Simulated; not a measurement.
All-electron atom: the polonium ion Po74+ in [Ne] (the NIST ground configuration).

All-electron calculation, non-relativistic Kohn-Sham, LDA (Slater exchange, Perdew-Wang correlation), spin-unpolarised, spherical densities, point nucleus; relativity is left out, which matters for an element this heavy. Program: a radial shooting solver on a logarithmic mesh with Libxc functionals.

Energy parts (hartree):
total: -13380.8316
kinetic: 13379.6646
electron-nucleus: -27475.7715
Hartree: 846.9056
exchange-correlation: -131.6303

Orbitals (lengths in bohr, moments of r in powers of bohr; r(90%) holds 90 % of the orbital's charge):
orbital,occ.,eigenvalue (hartree),r(90%)
1s,2,-3306.194,0.0320
2s,2,-756.6565,0.114
2p,6,-741.9520,0.101

The highest occupied level is 2p at -20190 eV. The density falls to 0.001 e/bohr^3 at r = 0.29 bohr. The electron density at the nucleus is 4.152e+05 e/bohr^3. Virial ratio -V/T = 2.00009. For comparison, the ionisation energy in NIST's Atomic Spectra Database is 20670 eV (theoretical). In exact Kohn-Sham theory the highest level is minus the ionisation energy; the functional's error, spin-orbit coupling or QED terms that a run lacks, the filling of open shells and the uncertainty of a tabulated value can all part the two.

The run behind this took 0.03 s of wall time on one thread (processor not recorded).
